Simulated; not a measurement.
C2H10AlAs, SMILES `[CH3][AlH-]([CH3])[AsH3+]` at its PBE0-D4/def2-TZVP geometry, where that method's forces vanish. The species carries charge 0 and has multiplicity 1.

```tsv
atom	x (Å)	y (Å)	z (Å)
C1	-0.078	-0.589	-1.944
Al2	-0.370	0.653	-0.442
C3	1.157	1.642	0.318
As4	-0.716	-1.141	1.513
H5	0.827	-1.193	-1.824
H6	0.045	-0.021	-2.874
H7	-0.919	-1.270	-2.103
H8	-1.840	1.266	-0.244
H9	1.427	2.472	-0.346
H10	0.935	2.083	1.295
H11	2.053	1.021	0.424
H12	-1.022	-0.656	2.909
H13	0.351	-2.137	1.904
H14	-1.851	-2.130	1.416
```

Question: For each bond, give half the difference of the two atoms' forces along it (eV/Å; positive pushes the atoms apart) under PBE-D4, r2SCAN-D4, B3LYP-D4, ωB97M-V in def2-TZVPP. (Best estimate.)

Answer: Computed: 
```csv
bond,length (Å),PBE-D4,r2SCAN-D4,B3LYP-D4,ωB97M-V
C1–Al2,1.971,-0.03,-0.02,0.05,0.01
C1–H5,1.094,0.12,0.01,-0.03,-0.03
C1–H6,1.096,0.12,-0.01,-0.04,-0.05
C1–H7,1.094,0.11,0.00,-0.03,-0.03
Al2–C3,1.971,-0.03,-0.01,0.06,0.01
Al2–As4,2.675,-0.21,-0.02,0.08,0.24
Al2–H8,1.605,0.03,-0.02,-0.13,-0.12
C3–H9,1.096,0.13,0.00,-0.04,-0.05
C3–H10,1.094,0.11,0.00,-0.03,-0.03
C3–H11,1.095,0.11,0.00,-0.03,-0.03
As4–H12,1.509,0.21,-0.02,0.00,-0.14
As4–H13,1.511,0.23,-0.01,0.00,-0.15
As4–H14,1.509,0.22,-0.01,0.01,-0.14
```

B3LYP here is the variant with VWN-RPA as its local correlation; programs differ in this.

Wall times of runs on this molecule (14 atoms): PBE0-D4/def2-TZVPP single point, 2.3 s; PBE-D4/def2-TZVPP single point, 2.6 s; B3LYP-D4/def2-TZVPP single point, 3.6 s; B97M-V/def2-TZVPP single point, 7 s; PBE0-D4/def2-TZVP relaxation, 96 s; PBE0-D4/def2-TZVP vibrational analysis, 2.3 min. They ran on 4 threads of Intel Xeon 6975P-C. The hosts were shared with other jobs. The program was a development build.
